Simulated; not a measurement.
The same redistribution along the group O, Se, Te.

Isolated molecules relaxed with PBE0-D4/def2-TZVP; ΔE leaves out vibrations. CCSD(T)/CBS is the MP2 limit (def2-TZVPP, def2-QZVPP) plus CCSD(T) − MP2 in def2-TZVPP, frozen cores. Functionals use def2-TZVPP. Elements past krypton have def2 core potentials. For Se, Te outer-core shells are correlated without core-valence functions, which leaves a few kJ/mol of doubt a bond. Scalar relativity is left out up to krypton. One conformer a species, not always the lowest.

```json
{"reaction": "`[CH3][Al]([CH3])[OH]` + `FC([SiH3])B[SiH3]` → `[CH3][Al]([CH3])[BH][SiH3]` + `OC(F)[SiH3]`", "CCSD(T)/CBS(def2) (eV)": "2.52"}
{"reaction": "`[CH3][Al]([CH3])[SeH]` + `FC([SiH3])B[SiH3]` → `[CH3][Al]([CH3])[BH][SiH3]` + `FC([SiH3])[SeH]`", "CCSD(T)/CBS(def2) (eV)": "2.19"}
{"reaction": "`[CH3][Al]([CH3])[TeH]` + `FC([SiH3])B[SiH3]` → `[CH3][Al]([CH3])[BH][SiH3]` + `FC([SiH3])[TeH]`", "CCSD(T)/CBS(def2) (eV)": "?"}
```

Task: Fill in the missing values. (Best estimate.)

Result: Computed: `[CH3][Al]([CH3])[TeH]` + `FC([SiH3])B[SiH3]` → `[CH3][Al]([CH3])[BH][SiH3]` + `FC([SiH3])[TeH]`: +2.12 eV.

Largest T1 diagnostic: 0.014, for `FC([SiH3])B[SiH3]`.

Wall times of runs on species here (9 to 15 atoms): PBE0-D4/def2-TZVPP single point (8 runs), 1.6 to 6.5 s each; CCSD(T)/def2-TZVPP single point (8 runs), 1.7 to 3.8 min each. They ran on 2 to 4 threads of various AMD EPYC, Arm Neoverse and Intel Xeon processors (where recorded). Some hosts were shared with other jobs. The program was a development build.
